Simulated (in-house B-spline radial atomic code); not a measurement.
Successive ionisation energies of curium; each step leads to the configuration of the next row (after the last: [Kr] 4d10 4f4). NIST's values go from ground level to ground level; the uncertainty of those that are theory runs from under 0.1 % in few-electron ions to several per cent in heavy many-electron ones. Computed with a B-spline radial code for spherical atoms: non-relativistic Hartree-Fock, average of the configuration, point nuclei.

This level leaves out relativity, spin-orbit splitting included, which matters for heavy ions.

| ion | configuration | ionisation energy (eV) | tabulated value (eV) | computed minus tabulated (eV) | highest orbital | largest mean radius (bohr) |
| --- | --- | --- | --- | --- | --- | --- |
| Cm34+ | [Kr] 4d10 4f14 5s2 | 1155.0 | 1300 | -145.0 | 5s | 0.63302 |
| Cm35+ | [Kr] 4d10 4f14 5s1 | 1193.1 | 1340 | -146.9 | 5s | 0.6292 |
| Cm36+ | [Kr] 4d10 4f14 | 1617.2 | 1480 | 137.2 | 4f | 0.33958 |
| Cm37+ | [Kr] 4d10 4f13 | ? | ? | ? | ? | ? |
| Cm38+ | [Kr] 4d10 4f12 | 1758.0 | 1650 | 108.0 | 4f | 0.33672 |
| Cm39+ | [Kr] 4d10 4f11 | 1829.9 | 1730 | 99.9 | 4f | 0.33529 |
| Cm40+ | [Kr] 4d10 4f10 | 1902.9 | 1810 | 92.9 | 4f | 0.33385 |
| Cm41+ | [Kr] 4d10 4f9 | 1976.9 | 1890 | 86.9 | 4f | 0.33242 |
| Cm42+ | [Kr] 4d10 4f8 | ? | ? | ? | ? | ? |
| Cm43+ | [Kr] 4d10 4f7 | ? | ? | ? | ? | ? |
| Cm44+ | [Kr] 4d10 4f6 | 2205.0 | 2160 | 45.0 | 4f | 0.32809 |
| Cm45+ | [Kr] 4d10 4f5 | 2283.1 | 2240 | 43.1 | 4f | 0.32665 |

(1) Fill in the row of Cm37+.

(2) Fill in the row of Cm42+.

(3) Fill in the row of Cm43+.

## Answers

(1) ionisation energy (eV): 1687.0; tabulated value (eV): 1560; computed minus tabulated (eV): 127.0; highest orbital: 4f; largest mean radius (bohr): 0.33815.

(2) ionisation energy (eV): 2051.9; tabulated value (eV): 1980; computed minus tabulated (eV): 71.9; highest orbital: 4f; largest mean radius (bohr): 0.33097.

(3) ionisation energy (eV): 2128.0; tabulated value (eV): 2060; computed minus tabulated (eV): 68.0; highest orbital: 4f; largest mean radius (bohr): 0.32953.

Time and hardware: 13 timed runs behind this took 0.05 to 0.1 s of wall time each (median 0.09 s), on one thread (processor not recorded).
